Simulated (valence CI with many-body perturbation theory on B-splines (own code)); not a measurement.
A CI+MBPT run for Rn⁵⁵⁺

Calculated by relativistic CI+MBPT: three valence electrons over a frozen Dirac-Fock core [Ar] 3d10, radial functions for each j: 6 s, 6 p, 5 d, 3 f, 1 g, with the one-electron correlation potential Σ1 (screened to all orders), the two-electron term Σ2, the three-electron term Σ3, Breit, model QED; selected single and double excitations, second order for the rest, scaled by the run's own slope (own B-spline code, finite nucleus).

Command, and the settings that its task file holds:

```sh
python run_cv.py task.json out
```

```
atom Rn  Z=86  mass_number=222  rms_radius_fm=5.6915
core [Ar] 3d10
valence 4s2 4p1
avg = 1
basis = S
breit = 1
cap = 20000
capref = 1200
cscale = 1
de = 0.0
dress = 0
eps = 2e-08
extrap = 1
h = 0.27
hh = 1
l2 = 3
lcore = 6
maxit = 60
n2 = 5
natural = 1
nlev = 30
nno = [3, 3, 3, 2, 1]
nroot = 26
nsp = [3, 3, 2, 1, 0]
pt2 = 1
qed = 1
rpa = 1
s1 = 1
s2 = 1
s3 = 1
screen = 1
tol = 2e-05
whole = 1
```

It took 20 s on 1 thread of Arm Neoverse V2, with other jobs on the host.

Log. The first blocks belong to the next ion, which gives the ionisation energy. Fields: 2J, parity (1 odd), roots, reference size, generating configurations, candidates as configurations/state functions, variational space P, stored matrix elements, Davidson steps; e2 is the range of second-order energies in hartree. The first line gives the box (bohr), its intervals, the orbitals and the steps of their self-consistent field. Window is the range of levels sought, series limit the energy at which the first omitted orbital would enter, core excitation an estimate of the first excitation out of the core, left out the lowest levels not solved, and shifts from estimates the range by which levels moved from their first estimate, all in cm⁻¹.

```
rmax 2.0 intervals 55 orbitals 36 references ['4s2 4p', '4s 4p2', '4s2 4d', '4s2 4f', '4p3'] scf 2 t 0.9
2J=0 par=0 roots 2 ref 15 generators 2 cand 92/92 P 106/106 nnz 0 it 0
2J=0 par=0 roots 2 ref 15 generators 4 cand 1/1 P 107/107 nnz 0 it 0
   second order: generators 6 cand 0/0 e2 -0.00000 -0.00000
reference levels 487, estimated 102, window 6105882 1/cm; series limit 13883859, core excitation 19149832
2J=1 par=1 roots 6 ref 30 generators 9 cand 725/1097 P 943/1410 nnz 0 it 4
2J=1 par=1 roots 6 ref 30 generators 15 cand 582/872 P 1131/1684 nnz 0 it 5
   second order: generators 18 cand 394/598 e2 -0.00000 -0.00000
2J=1 par=0 roots 4 ref 38 generators 8 cand 302/495 P 1091/1585 nnz 0 it 2
2J=1 par=0 roots 4 ref 38 generators 11 cand 283/465 P 1128/1649 nnz 0 it 4
   second order: generators 17 cand 401/641 e2 -0.00000 -0.00000
2J=3 par=1 roots 9 ref 49 generators 11 cand 327/720 P 1169/2411 nnz 0 it 3
2J=3 par=1 roots 9 ref 49 generators 22 cand 662/1474 P 1331/2769 nnz 1.2e+06 it 4
   second order: generators 24 cand 500/1116 e2 -0.00000 -0.00000
2J=3 par=0 roots 6 ref 59 generators 10 cand 382/892 P 1347/2751 nnz 1.2e+06 it 3
2J=3 par=0 roots 6 ref 59 generators 16 cand 469/1125 P 1399/2888 nnz 1.3e+06 it 4
   second order: generators 25 cand 612/1400 e2 -0.00000 -0.00000
2J=5 par=0 roots 6 ref 61 generators 9 cand 667/1879 P 1350/3008 nnz 1.4e+06 it 4
2J=5 par=0 roots 6 ref 61 generators 18 cand 506/1432 P 1421/3222 nnz 1.6e+06 it 4
   second order: generators 25 cand 650/1770 e2 -0.00000 -0.00000
2J=5 par=1 roots 8 ref 49 generators 8 cand 545/1445 P 1224/2771 nnz 1.2e+06 it 3
2J=5 par=1 roots 8 ref 49 generators 20 cand 632/1647 P 1351/3114 nnz 1.5e+06 it 4
   second order: generators 26 cand 715/1870 e2 -0.00000 -0.00000
2J=7 par=1 roots 4 ref 42 generators 5 cand 651/1706 P 935/2071 nnz 0 it 4
2J=7 par=1 roots 4 ref 42 generators 15 cand 750/1943 P 1096/2486 nnz 0 it 5
   second order: generators 22 cand 799/2100 e2 -0.00000 -0.00000
2J=9 par=1 roots 1 ref 29 generators 1 cand 366/847 P 339/681 nnz 0 it 0
2J=9 par=1 roots 1 ref 29 generators 2 cand 661/1520 P 452/935 nnz 0 it 0
   second order: generators 6 cand 548/1266 e2 -0.00000 -0.00000
2J=7 par=0 roots 1 ref 46 generators 4 cand 439/1194 P 1169/2668 nnz 1.1e+06 it 3
2J=7 par=0 roots 1 ref 46 generators 7 cand 496/1332 P 1189/2728 nnz 1.2e+06 it 4
   second order: generators 12 cand 701/1901 e2 -0.00000 -0.00000
2J=9 par=0 roots 1 ref 34 generators 4 cand 367/906 P 877/1824 nnz 0 it 3
2J=9 par=0 roots 1 ref 34 generators 7 cand 493/1214 P 909/1901 nnz 0 it 4
   second order: generators 11 cand 686/1768 e2 -0.00000 -0.00000
left out: unestimated 8849408, estimated 6526559, shifts from estimates -1 to 1
operators 1.5
```

The Davidson iterations converged.

No measured spectrum was set against this ion. As an estimate, large intervals hold to a few tenths of a per cent, small ones and those within an open d or f shell to about a per cent.

| Property | Result |
| --- | --- |
| Valence energy | -403.9642 hartree |
| Ionisation energy | 3511.4 eV (NIST: 3510 ± 5 eV (theoretical)) |
| Reference configurations for the orbitals | 4s2 4p, 4s 4p2, 4s2 4d, 4s2 4f, 4p3 |
| Radial orbitals | 36 |
| Box radius | 2.047 bohr |
| Largest variational space | 3222 |
| Lowest levels | (4s^2 4p1/2) J=1/2 0.000, (4s 4p1/2^2) J=1/2 9.515, (4s^2 4p3/2) J=3/2 16.128, (4s 4p1/2 4p3/2) J=3/2 [a] 24.365, (4s 4p1/2 4p3/2) J=5/2 25.158, (4s 4p1/2 4p3/2) J=3/2 [b] 26.235, (4s 4p1/2 4p3/2) J=1/2 26.409, (4s^2 4d3/2) J=3/2 31.221, (4s^2 4d5/2) J=5/2 34.427, (4p1/2^2 4p3/2) J=3/2 35.702, (4s 4p1/2 4d3/2) J=3/2 [a] 38.718, (4s 4p1/2 4d3/2) J=5/2 39.446, (4s 4p1/2 4d3/2) J=1/2 40.631, (4s 4p1/2 4d3/2) J=3/2 [b] 40.811 Ry |

Levels are named by their leading jj configuration (3d3/2^4 stands for four electrons in 3d with j = 3/2), which in mixed levels can hold well under half, so a name can repeat and another be missing. Letters in brackets count levels of one name in rising energy.
